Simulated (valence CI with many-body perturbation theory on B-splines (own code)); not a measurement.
Cf LVIII: magnetic and hyperfine properties of the levels

Level of theory: relativistic CI+MBPT: five valence electrons over a frozen Dirac-Fock core [Kr], radial functions for each j: 7 s, 7 p, 8 d, 6 f, 4 g, 1 h, with the one-electron correlation potential Σ1, the two-electron term Σ2, the three-electron term Σ3, Breit, model QED; selected CI, second order for the rest, scaled by the run's own slope (own B-spline code, finite nucleus).

No measured spectrum was set against this ion. As an estimate, large intervals hold to a few tenths of a per cent, small ones and those within an open d or f shell to about a per cent. Excitations out of the core, of the other parity, are not computed and may begin above about 204 eV (a cautious bound); beyond it only levels of the ground parity were kept, without lifetimes.

A/g_I is the dipole constant over the nuclear g factor μ/I (μ in nuclear magnetons, uniformly magnetised nucleus), B/Q the quadrupole constant per barn. Both hold the static response of the core; the bare values leave it out. Large factors of s and p1/2 electrons are usually good to 5 to 10 %; those of open d and f shells near neutrality can be off by tens of per cent, and small factors of p3/2, d and f electrons come from cancelling terms and can be off by a factor of two or in sign, in half-filled shells by more. B is blank for J = 1/2, where it vanishes, and for nearly pure S terms. Energies count from the lowest level.

Levels are named by their leading jj configuration (3d3/2^4 stands for four electrons in 3d with j = 3/2), which in mixed levels can hold well under half, so a name can repeat and another be missing. Letters in brackets count levels of one name in rising energy.

```csv
Level,E (cm⁻¹),g,A/g_I (MHz),A/g_I bare,B/Q (MHz/b),B/Q bare
(4d3/2^4 4d5/2) J=5/2,0,1.230,29100,30500,64400,61900
(4d3/2^3 4d5/2^2) J=5/2 [a],577680,1.320,15000,17100,19900,18900
(4d3/2^3 4d5/2^2) J=7/2 [a],630340,1.170,33000,34000,74800,72300
(4d3/2^3 4d5/2^2) J=3/2 [a],638920,1.115,45300,46100,57000,55100
(4d3/2^3 4d5/2^2) J=11/2,641110,1.091,45300,45800,-10500,-10800
(4d3/2^3 4d5/2^2) J=9/2,664960,1.128,39800,40500,71500,69000
(4d3/2^3 4d5/2^2) J=5/2 [b],683160,1.120,41400,42000,-7270,-6920
(4d3/2^3 4d5/2^2) J=7/2 [b],701290,1.056,50500,50700,-84000,-81200
(4d3/2^3 4d5/2^2) J=1/2,704890,1.707,-29100,-24200,,
(4d3/2^3 4d5/2^2) J=3/2 [b],789470,0.809,81500,80000,-80200,-77600
(4d3/2^2 4d5/2^3) J=5/2 [a],1201300,1.343,8180,10300,2390,2330
(4d3/2^2 4d5/2^3) J=7/2 [a],1244900,1.209,28000,29300,-1420,-1380
(4d3/2^2 4d5/2^3) J=11/2,1250900,1.094,43700,44200,577,586
(4d3/2^2 4d5/2^3) J=9/2 [a],1257900,1.143,37200,38000,-3810,-3700
(4d3/2^2 4d5/2^3) J=1/2 [a],1277700,0.409,139000,135000,,
(4d3/2^2 4d5/2^3) J=13/2,1278400,1.068,47600,47900,-13.4,13.5
(4d3/2^2 4d5/2^3) J=3/2 [a],1286900,1.157,35900,36800,243,189
(4d3/2^2 4d5/2^3) J=5/2 [b],1290300,1.019,54100,54100,-3930,-3750
(4d3/2^2 4d5/2^3) J=9/2 [b],1318700,1.102,42800,43400,848,824
(4d3/2^2 4d5/2^3) J=7/2 [b],1328400,0.983,59400,59100,-2150,-2070
(4d3/2^2 4d5/2^3) J=3/2 [b],1335200,0.866,75000,73900,4030,3980
(4d3/2^2 4d5/2^3) J=5/2 [c],1335400,1.052,49500,49700,3130,2970
(4d3/2^2 4d5/2^3) J=1/2 [b],1365300,1.736,-42500,-37700,,
(4d3/2^2 4d5/2^3) J=7/2 [c],1369200,1.027,53400,53400,1880,1810
(4d3/2^2 4d5/2^3) J=9/2 [c],1409000,1.103,42800,43300,11000,10700
(4d3/2^2 4d5/2^3) J=3/2 [c],1472900,1.178,32700,33800,-9490,-9230
(4d3/2^2 4d5/2^3) J=5/2 [d],1496600,1.176,32800,33800,8330,8090
(4d3/2 4d5/2^4) J=5/2 [a],1879500,1.265,17400,19000,-23300,-22200
(4d3/2 4d5/2^4) J=7/2 [a],1925300,1.180,32300,33400,-79700,-77100
(4d3/2 4d5/2^4) J=3/2 [a],1936500,1.030,48400,48300,-58400,-56400
(4d3/2 4d5/2^4) J=11/2,1936600,1.075,45900,46200,10100,10500
(4d3/2 4d5/2^4) J=9/2,1964200,1.118,40200,40800,-79500,-76700
(4d3/2 4d5/2^4) J=5/2 [b],1984500,1.109,41200,41800,12300,11800
(4d3/2 4d5/2^4) J=7/2 [b],2000100,1.027,51900,51900,90700,87700
(4d3/2 4d5/2^4) J=1/2,2023200,1.450,-20900,-18300,,
(4d3/2 4d5/2^4) J=3/2 [b],2103000,0.846,80300,79100,86800,84000
(4d5/2^5) J=5/2,2596300,1.167,31200,32100,-75900,-73000
```

Time and hardware: the run behind this took 6.2 min of wall time on one thread of Intel Xeon at 2.3 GHz. The host was shared with other jobs.
